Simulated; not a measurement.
Reaction (ligand exchange at the Si–C bond): `C[SiH2]N[SiH2]Cl` + NH₃ → `N[SiH2]N[SiH2]Cl` + CH₄

Computed with an electronic-structure code on PBE0-D4/def2-TZVP structures; ΔE is electronic, products minus reactants. CBS: MP2 limit from def2 TZ/QZ plus the TZ coupled-cluster correction, frozen cores. This one scheme is used for every species. DFT in def2-TZVPP. B3LYP here is the variant with VWN-RPA as its local correlation; programs differ in this. One conformer a species, not always the lowest.

```
        level  ΔE (kcal/mol)
      ωB97X-V          -15.4
        B3LYP          -16.3
HF/def2-TZVPP          -17.9
 HF/CBS(def2)          -18.0
```

(1) What does CCSD(T)/CBS give? (Best estimate.)

Largest T1 diagnostic among the species: 0.010.

Results:

(1) The calculation gave: -15.4 kcal/mol. The listed levels differ from it by 0.0, -0.9, -2.5, -2.6 kcal/mol.

In def2-TZVPP, CCSD(T) changes the Hartree–Fock value by +2.5 kcal/mol (the triples alone add +0.3 kcal/mol) and MP2 changes it by +2.0 kcal/mol.

CCSD(T)/CBS has its own doubt, a few kJ/mol and more with outer-core shells, so smaller differences from it don't rank the levels.

Wall times of runs on species here (4 to 13 atoms): PBE0-D4/def2-TZVPP single point (4 runs), 0.25 to 5 s each; CCSD(T)/def2-TZVPP single point (4 runs), 0.55 s to 5.3 min each. They ran on 2 to 4 threads of AMD EPYC 7R13 or Arm Neoverse V1 (where recorded). Some hosts were shared with other jobs. The program was a development build.
